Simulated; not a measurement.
Values are calculated unless marked as measured or tabulated.
Q: Neutral copernicium, [Rn] 5f14 6d10 7s2. Level of theory: non-relativistic Kohn-Sham, r2SCAN, spin-polarised, spherical densities, point nucleus; meta-GGA in the generalised Kohn-Sham scheme (a radial shooting solver on a logarithmic mesh with Libxc functionals). Every spin shell is full or empty, so the densities are truly spherical. Functionals are evaluated on that one density, not self-consistently. Rank these exchange functionals by their error against the exact value of the orbitals, and give that value: LDA, PBEsol, revPBE, OPTX, AM05, SOGGA, B86b, SCAN.

A: Exact: -595.326 hartree. From best to worst, with 100 (|E| - |E exact|)/|E exact| (equal figures are ties): SCAN -0.06, B86b -0.06, revPBE -0.30, PBEsol -1.60, SOGGA -1.61, OPTX +2.24, AM05 -3.15, LDA -3.29.

Time and hardware: the run behind this took 0.34 s of wall time on one thread (processor not recorded).
